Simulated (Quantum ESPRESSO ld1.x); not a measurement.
The numbers below are computed, except where a source is named.
Task: The table gives one normalised radial function P(r) = r R(r) of Bk2+ in [Rn] 5f9 (r in bohr). Level of theory: scalar-relativistic Kohn-Sham, LDA (Slater exchange, Perdew-Zunger correlation), spin-polarised, spherical densities, point nucleus; open shells are filled with parallel spins first (spin-orbit coupling, left out, can overturn this in heavy ions) (ld1.x of Quantum ESPRESSO 7.5).

r           P
0.001677   0.0001
0.002255   0.0003
0.003007   0.0006
0.004043   0.0014
0.005436   0.0030
0.007309   0.0064
0.009748   0.0133
0.01311    0.0274
0.01762    0.0550
0.0235     0.1036
0.0316     0.1865
0.04248    0.3074
0.05711    0.4458
0.07618    0.5302
0.1024     0.4455
0.1377     0.0904
0.1851    -0.4371
0.2469    -0.7466
0.332     -0.4463
0.4463     0.4131
0.6001     1.1772
0.8003     1.2730
1.076      0.8250
1.447      0.3376
1.93       0.0888
2.594      0.0128
3.488      0.0009
4.689      0.0000

Which n and l does it have? It may be an empty orbital.

Result: n = 5, l = 2: the number of nodes gives n - l - 1 = 2, the rise at small r (about r^(l+1), flatter next to the nucleus through relativity) gives l, and the extent must fit the shell. The curve is that of 5d up; the table hardly tells the two spins apart. 5d up: eigenvalue -136.53 eV, 2 radial nodes at r = 0.145, 0.392 bohr, <r> = 0.790 bohr, 90 % of the charge inside 1.15 bohr.

Timing: the calculation behind this took 1.1 s (wall time) on one thread (processor not recorded).
